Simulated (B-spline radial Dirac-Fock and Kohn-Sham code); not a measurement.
**Binding energies of Bk⁷⁷⁺**

System: Bk⁷⁷⁺, [Ar] 3d2; nuclear rms radius 5.8153 fm (A = 247).

Level of theory: Dirac-Fock (average of configuration) total-energy differences with a finite nucleus, the Breit interaction including its frequency dependence, and self-energy and vacuum-polarisation corrections; a radial finite-basis atomic code. Correlation and solid-state effects are left out. Energies are counted from the vacuum level.

All terms are in eV, carry their sign (relaxation lowers the binding energy) and add up to the binding energy; ⟨r⟩ is the mean radius of the orbital in the initial state.

```csv
subshell,−ε (Koopmans),relaxation,Breit,self-energy,vacuum polarisation,binding energy,⟨r⟩ (bohr)
1s,139226.9,-46.90,-579.38,-425.67,115.15,138290.1,0.013
2s,31936.6,-11.93,-74.13,-73.53,19.32,31796.3,0.052
2p1/2,31102.0,-16.00,-119.81,-8.94,2.83,30960.1,0.042
2p3/2,26031.3,-11.46,-59.46,-7.34,-0.48,25952.5,0.052
3s,12364.5,-1.62,-17.86,-19.24,5.05,12330.8,0.129
3p1/2,12019.0,-2.11,-28.98,-3.12,0.87,11985.6,0.121
3p3/2,10685.8,-1.46,-14.28,-2.50,-0.13,10667.5,0.137
3d,10128.1,-1.96,-8.80,0.32,-0.14,10117.5,0.121
```

For the deepest level, K (1s), the Breit terms make up -0.419 % of the binding energy, QED -0.225 % and orbital relaxation -0.034 %.

Spin-orbit splittings: 2p 5007.6 eV, 3p 1318.2 eV.

Going to the tabulated ground configuration of the next ion removes an electron from M4,5 (3d), computed at 10117.5 eV. NIST lists 10280 ± 120 eV as the ionisation energy of this species (theoretical), +162.49 eV from the computed value. Where a p, d or f shell is open in either ion the computed value averages over both j values and all terms, while the table refers to the lowest levels; that difference holds spin-orbit splitting (largest in heavy or highly charged ions), term energies where several electrons share open shells, and correlation, and it can reach 10 % or more.
